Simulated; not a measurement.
C$_{3}$H$_{11}$AlFN, SMILES `C[NH2+][Al-]([CH3])([CH3])[F]`, relaxed with RKS PBE0-D4/def2-TZVP in the Gaussian-basis code of the program from a PBE-D4/def2-SVP geometry. The force threshold is 0.005 eV/Å; the program also tests the step.

Charge 0, multiplicity 1.

Start:

```xyz
17

C    -1.105   -0.317    1.648
N    -1.264   -0.611    0.211
Al    0.294   -0.010   -1.029
C     1.804   -1.092   -0.352
C     0.237    1.958   -0.841
F    -0.428   -0.612   -2.462
H    -0.184   -0.809    2.016
H    -1.965   -0.659    2.259
H    -0.981    0.774    1.780
H    -2.118   -0.171   -0.162
H    -1.387   -1.623    0.054
H     2.155   -0.789    0.659
H     1.561   -2.177   -0.307
H     2.688   -1.004   -1.022
H     0.911    2.447   -1.577
H     0.560    2.321    0.159
H    -0.778    2.373   -1.032
```

| step | energy (eV) | largest force (eV/Å) | largest move (Å) |
| --- | --- | --- | --- |
| 1 | -14089.8537 | 0.540 | 0.000 |
| 2 | -14089.9146 | 0.345 | 0.039 |
| 3 | -14089.9232 | 0.101 | 0.024 |
| 4 | -14089.9237 | 0.022 | 0.010 |
| 5 | -14089.9237 | 0.010 | 0.006 |
| 6 | -14089.9238 | 0.008 | 0.005 |
| 7 | -14089.9238 | 0.005 | 0.004 |
| 8 | -14089.9238 | 0.001 | 0.002 |

End:

```xyz
17

C    -1.108   -0.318    1.640
N    -1.264   -0.613    0.210
Al    0.266   -0.022   -1.013
C     1.797   -1.069   -0.359
C     0.252    1.937   -0.837
F    -0.464   -0.619   -2.413
H    -0.203   -0.802    2.004
H    -1.961   -0.660    2.231
H    -0.994    0.758    1.768
H    -2.106   -0.179   -0.156
H    -1.378   -1.611    0.061
H     2.136   -0.752    0.633
H     1.589   -2.143   -0.308
H     2.657   -0.955   -1.027
H     0.939    2.395   -1.557
H     0.575    2.277    0.153
H    -0.733    2.376   -1.030
```

It took 41 s on 4 threads of an Arm Neoverse V2 on a shared host, with 0.84 GiB of host memory at the peak.
